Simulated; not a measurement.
Computed with an electronic-structure code on PBE0-D4/def2-TZVP structures; ΔE is electronic, products minus reactants. CCSD(T)/CBS is the MP2 limit (def2-TZVPP, def2-QZVPP) plus CCSD(T) − MP2 in def2-TZVPP, frozen cores. This one scheme is used for every species. Functionals use def2-TZVPP. B3LYP here is the variant with VWN-RPA as its local correlation; programs differ in this. HSE06 is defined as in plane-wave codes. def2 core potentials past Kr. For Sn outer-core shells are correlated without core-valence functions, which leaves a few kJ/mol of doubt a bond. One conformer a species, not always the lowest.

`C[O][Sn]([NH2])([O]C)[O]C` + CH₃OH → `C[O][Sn]([O]C)([O]C)[O]C` + NH₃  (ligand exchange at the Sn–N bond)

| level | ΔE (kcal/mol) | difference from CCSD(T)/CBS |
| --- | --- | --- |
| B97M-V | -5.0 | -0.9 |
| CAM-B3LYP-D4 | -3.7 | 0.4 |
| ωB97M-V | -3.2 | 0.9 |
| revPBE | -3.3 | 0.8 |
| PBE0 | -2.3 | 1.8 |
| B3LYP | -3.2 | 0.9 |
| HSE06 | -2.3 | 1.8 |
| RPA@PBE/def2-TZVPP | -3.8 | 0.3 |
| HF/def2-SVP | -2.3 | 1.8 |
| CCSD/def2-SVP | -3.8 | 0.3 |
| HF/def2-TZVPP | -2.8 | 1.3 |
| CCSD(T)/def2-TZVPP | -3.5 | 0.6 |
| HF/def2-QZVPP | -3.1 | 1.0 |
| SCS-MP2/def2-QZVPP | -4.0 | 0.1 |
| HF/CBS(def2) | -3.2 | 0.9 |
| CCSD/CBS(def2) | -3.7 | 0.4 |
| CCSD(T)/CBS | -4.1 | 0 |

Largest T1 diagnostic among the species: 0.014.

From r2SCAN to r2SCAN0 (25 % exact exchange), in def2-TZVPP and without D4, ΔE moves by +1.1 kcal/mol. Leaving LDA and LC-ωPBE aside and taking each functional with its dispersion term where it has one, the values, not all of them listed here, spread over 2.4 kcal/mol, from BLYP-D4 to PBE-QIDH. LDA lies +1.0 kcal/mol from PBE without D4.

CCSD(T)/CBS has its own doubt, a few kJ/mol and more with outer-core shells, so smaller differences from it don't rank the levels.

Wall-clock times of runs on species here (4 to 21 atoms): CCSD(T)/def2-SVP single point (4 runs), 0.51 to 9 s each on 2 to 4 threads, plus one NVIDIA H100 GPU for 2 of the runs; B3LYP-D4/def2-TZVPP single point (4 runs), 0.83 to 11 s each on 2 to 4 threads, plus one NVIDIA H100 GPU for 2 of the runs; MP2/def2-QZVPP single point (2 runs), 6 to 17 s each on one NVIDIA H100 GPU, with 4 threads; CCSD(T)/def2-QZVPP single point (2 runs), 10 to 87 s each on 2 threads. The processor was AMD EPYC 7R13 (where recorded). Some hosts and some GPUs were shared, and the program was a development build.
